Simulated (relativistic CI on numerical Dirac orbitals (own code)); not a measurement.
**Rf XLVIII: q coefficients and field-shift factors**

Calculated at this level of theory: Dirac-Coulomb-Breit CI, orbitals from a KLI potential per configuration, derivatives by finite differences, unscaled Slater integrals, QED left out (own radial code, finite nucleus).

CI space (outside the closed core [Ar] 3d10): 4s2 4p6 4d10 4f11, 4s2 4p6 4d9 4f12, 4s2 4p6 4d10 4f10 5s, 4s2 4p6 4d8 4f13, 4s2 4p6 4d10 4f9 5s2, 4s2 4p5 4d10 4f12, 4s2 4p4 4d10 4f13, 4s 4p6 4d10 4f12. Levels of other configurations are missing.

With x = (α/α₀)² − 1 an excitation energy changes as ω = ω₀ + qx; K = 2q/ω₀ is the relative enhancement. Terms are leading LS components, so labels can repeat. The field-shift factor is F = δν/δ⟨r²⟩ for the transition from the lowest level.

Lowest level 4s2 4p6 4d10 4f11 4I°_15/2.

```
                     Level  ω₀ (cm⁻¹)  q (cm⁻¹)  F (GHz/fm²)
 4s2 4p6 4d10 4f11 2G°_9/2      42533     -1596         1.47
4s2 4p6 4d10 4f11 2H°_11/2      60565      2139          3.1
 4s2 4p6 4d10 4f11 2P°_3/2      69796     316.7         3.09
 4s2 4p6 4d10 4f11 2D°_5/2     124106      7261         6.88
 4s2 4p6 4d10 4f11 2F°_7/2     153310     12760         9.54
4s2 4p6 4d10 4f11 4I°_13/2     190281    187800         43.2
 4s2 4p6 4d10 4f11 2H°_9/2     230679    189100         45.2
4s2 4p6 4d10 4f11 4G°_11/2     242028    187200         45.6
 4s2 4p6 4d10 4f11 4F°_7/2     245879    188200         45.8
 4s2 4p6 4d10 4f11 4S°_3/2     252607    190500         46.4
4s2 4p6 4d10 4f11 2K°_15/2     253792    178800         44.8
 4s2 4p6 4d10 4f11 4G°_9/2     272694    191000         47.5
 4s2 4p6 4d10 4f11 2D°_5/2     279672    185200         46.7
```

At this charge energies of transitions that change n are usually good to better than 1 %, and those within a shell (Δn = 0) to a few per cent.

Question: Which transition from the lowest level has the largest |K|?

Answer: 4s2 4p6 4d10 4f11 4I°_13/2 at 190281 cm⁻¹, K = 1.97.
